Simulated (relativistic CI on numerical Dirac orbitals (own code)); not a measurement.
## Line list: Electric-dipole lines, Rn44+

Method of calculation: Dirac-Coulomb-Breit CI, KLI orbitals optimised for each configuration, model QED (radiative potential, 1s self-energy scaled to tabulated hydrogen-like ionisation energies), unscaled Slater integrals (own radial code, finite nucleus).

CI space (outside the closed core [Ar] 3d10): 4s2.4p6.4d6, 4s2.4p6.4d5.4f, 4s2.4p5.4d7, 4s2.4p4.4d8, 4s.4p6.4d7, 4s.4p6.4d6.4f, 4p6.4d8, 4s.4p5.4d8, 4s2.4p6.4d5.5s, 4s2.4p6.4d5.5d, 4s2.4p4.4d7.5s, 4s2.4p6.4d4.5s2, 4s.4p6.4d6.5s, 4s2.4p6.4d5.6s, 4p6.4d7.5s, 4p6.4d7.5p. Levels of other configurations are missing.

```tsv
λ vac (Å)	Lower	Upper	A (s⁻¹)	log gf	S velocity/length
44.730	4s2.4p6.4d6 5D_4 [5]	4s2.4p6.4d5.4f 5F°_5 [162]	6.64e+10	-0.66	0.63
45.059	4s2.4p6.4d6 5D_3 [4]	4s2.4p6.4d5.4f 3F°_4 [157]	9.09e+10	-0.60	0.62
45.150	4s2.4p6.4d6 5D_3 [4]	4s2.4p6.4d5.4f 3F°_4 [154]	1.24e+11	-0.47	0.65
45.214	4s2.4p6.4d6 5D_4 [5]	4s2.4p6.4d5.4f 3F°_4 [157]	1.26e+11	-0.46	0.63
45.341	4s2.4p6.4d6 5D_3 [4]	4s2.4p6.4d5.4f 3D°_3 [149]	6.74e+10	-0.84	0.64
45.383	4s2.4p6.4d6 5D_4 [5]	4s2.4p6.4d5.4f 3F°_3 [150]	1.30e+11	-0.55	0.63
45.410	4s2.4p6.4d6 3G_5 [7]	4s2.4p6.4d5.4f 3I°_6 [163]	1.11e+11	-0.35	0.62
45.466	4s2.4p6.4d6 3G_5 [7]	4s2.4p6.4d5.4f 5F°_5 [162]	1.49e+11	-0.29	0.68
45.489	4s2.4p6.4d6 3H_6 [8]	4s2.4p6.4d5.4f 3I°_6 [163]	1.51e+11	-0.22	0.67
45.498	4s2.4p6.4d6 5D_4 [5]	4s2.4p6.4d5.4f 3D°_3 [149]	5.98e+10	-0.89	0.66
45.517	4s2.4p6.4d6 5D_4 [5]	4s2.4p6.4d5.4f 3G°_5 [148]	4.99e+10	-0.77	0.69
45.545	4s2.4p6.4d6 3H_6 [8]	4s2.4p6.4d5.4f 5F°_5 [162]	1.40e+11	-0.32	0.61
45.592	4s2.4p6.4d6 3F_3 [15]	4s2.4p6.4d5.4f 3G°_3 [195]	1.32e+11	-0.54	0.68
45.696	4s2.4p6.4d6 3F_2 [9]	4s2.4p6.4d5.4f 3D°_2 [169]	1.29e+11	-0.70	0.67
45.703	4s2.4p6.4d6 3F_3 [15]	4s2.4p6.4d5.4f 3F°_2 [191]	1.43e+11	-0.65	0.67
45.788	4s2.4p6.4d6 5D_1 [6]	4s2.4p6.4d5.4f 5F°_1 [145]	1.68e+11	-0.80	0.67
45.917	4s2.4p6.4d6 3D_3 [10]	4s2.4p6.4d5.4f 5F°_2 [167]	2.16e+11	-0.47	0.63
45.921	4s2.4p6.4d6 3D_3 [10]	4s2.4p6.4d5.4f 3H°_4 [166]	1.82e+11	-0.29	0.68
45.966	4s2.4p6.4d6 3G_5 [7]	4s2.4p6.4d5.4f 3F°_4 [157]	1.81e+11	-0.29	0.61
45.978	4s2.4p6.4d6 5D_1 [6]	4s2.4p6.4d5.4f 5F°_2 [143]	1.37e+11	-0.66	0.74
45.980	4s2.4p6.4d6 1G_4 [14]	4s2.4p6.4d5.4f 3I°_5 [182]	1.66e+11	-0.24	0.69
45.981	4s2.4p6.4d6 1G_4 [14]	4s2.4p6.4d5.4f 3G°_3 [181]	1.94e+11	-0.37	0.62
45.993	4s2.4p6.4d6 5D_4 [5]	4s2.4p6.4d5.4f 3G°_5 [140]	8.59e+10	-0.52	0.73
46.054	4s2.4p6.4d6 3F_4 [1]	4s2.4p6.4d5.4f 3G°_5 [55]	1.87e+11	-0.18	0.68
46.086	4s2.4p6.4d6 3H_6 [8]	4s2.4p6.4d5.4f 3G°_5 [156]	1.60e+11	-0.25	0.62
46.161	4s2.4p6.4d6 3D_3 [10]	4s2.4p6.4d5.4f 1F°_3 [161]	2.10e+11	-0.33	0.76
46.198	4s2.4p6.4d6 3H_6 [8]	4s2.4p6.4d5.4f 3K°_7 [153]	1.99e+11	-0.02	0.68
46.285	4s2.4p6.4d6 3G_5 [7]	4s2.4p6.4d5.4f 3F°_4 [147]	1.16e+11	-0.47	0.62
46.322	4s2.4p6.4d6 3G_5 [7]	4s2.4p6.4d5.4f 3I°_6 [146]	8.99e+10	-0.42	0.73
46.330	4s2.4p6.4d6 1G_4 [14]	4s2.4p6.4d5.4f 3H°_4 [174]	7.55e+10	-0.66	0.72
46.350	4s2.4p6.4d6 5D_3 [4]	4s2.4p6.4d5.4f 3P°_2 [129]	1.06e+11	-0.77	0.70
46.361	4s2.4p6.4d6 3H_6 [8]	4s2.4p6.4d5.4f 3G°_5 [148]	7.92e+10	-0.55	0.62
46.399	4s2.4p6.4d6 5D_4 [5]	4s2.4p6.4d5.4f 5F°_4 [132]	7.84e+10	-0.64	0.74
46.404	4s2.4p6.4d6 3H_6 [8]	4s2.4p6.4d5.4f 3I°_6 [146]	9.21e+10	-0.41	0.68
46.426	4s2.4p6.4d6 3P_0 [3]	4s2.4p6.4d5.4f 3D°_1 [59]	1.30e+11	-0.90	0.74
46.467	4s2.4p6.4d6 3P_2 [2]	4s2.4p6.4d5.4f 3G°_3 [57]	1.68e+11	-0.42	0.71
46.519	4s2.4p6.4d6 3P_2 [2]	4s2.4p6.4d5.4f 3D°_2 [56]	1.83e+11	-0.53	0.66
46.770	4s2.4p6.4d6 3G_5 [7]	4s2.4p6.4d5.4f 3G°_5 [140]	7.38e+10	-0.57	0.72
46.837	4s2.4p6.4d6 5D_4 [5]	4s2.4p5.4d7 3F°_3 [126]	9.53e+10	-0.66	0.68
46.868	4s2.4p6.4d6 3F_4 [1]	4s2.4p6.4d5.4f 3F°_4 [52]	1.99e+11	-0.23	0.80
47.115	4s2.4p6.4d6 3P_2 [2]	4s2.4p5.4d7 3P°_1 [53]	2.28e+11	-0.64	0.87
47.174	4s2.4p6.4d6 3F_4 [1]	4s2.4p5.4d7 3D°_3 [50]	2.74e+11	-0.19	0.66
47.191	4s2.4p6.4d6 3G_5 [7]	4s2.4p6.4d5.4f 5F°_4 [132]	5.20e+10	-0.81	0.64
47.962	4s2.4p6.4d6 3F_4 [1]	4s2.4p5.4d7 3F°_4 [48]	2.56e+10	-1.10	1.20
48.963	4s2.4p6.4d6 3F_4 [1]	4s2.4p5.4d7 3F°_4 [45]	2.74e+10	-1.05	1.10
```

Terms are leading LS components. Brackets give the number of a level in order of energy, since labels repeat. The list gives strong lines, with weight on those to low levels, among the lowest 200 of 2810 levels, so that lines to higher ones, which can be the strongest, are missing. Levels whose partners in the same complex of configurations lie outside the list can be far off, and so can their lines. Rates are taken at the computed energies, electric ones in the length gauge. A velocity-to-length ratio far from 1 marks an uncertain rate.

At this charge energies of transitions that change n are usually good to better than 1 %, and those within a shell (Δn = 0) to a few per cent.

LS names give the leading component of a level, which can be under half, so a name can repeat, a term be missing and a line seem to break the LS rules.

Run time: the run behind this took 4.9 s on one thread (processor not recorded).
